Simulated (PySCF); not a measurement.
**Finite-field polarisability of N⁺ (nitrogen, charge +1)**

[He] 2s2 2p2, high-spin 3P determinant. Calculation: PySCF 2.14, in aug-cc-pwCVTZ; no relativity, point nucleus. Frozen: 1s2. Energy changes in a uniform field (μhartree):

```
axis  F (au)        HF       MP2      CCSD   CCSD(T)
   x  0.0071  -100.967   -90.949   -92.301   -92.419
   x  0.0142  -403.858  -363.901  -369.251  -369.719
   y  0.0072  -101.313   -96.917   -95.803   -95.851
   y  0.0144  -405.294  -387.741  -383.289  -383.479
```

By symmetry the remaining axis equals y.

**Question.** Derive α along x at CCSD(T) from the two fields.

**Answer.** With ΔE = −αF²/2 − γF⁴/24, α = −(16 ΔE(F) − ΔE(2F))/(6F²) = 3.667 bohr³.

**Question.** And the mean polarisability at each level?

**Answer.** The components xx, yy, zz at CCSD(T) are 3.667, 3.698, 3.698, the third axis being equal by symmetry to one of the two computed. Means: HF 3.941, MP2 3.695, CCSD 3.685, CCSD(T) 3.687 bohr³.
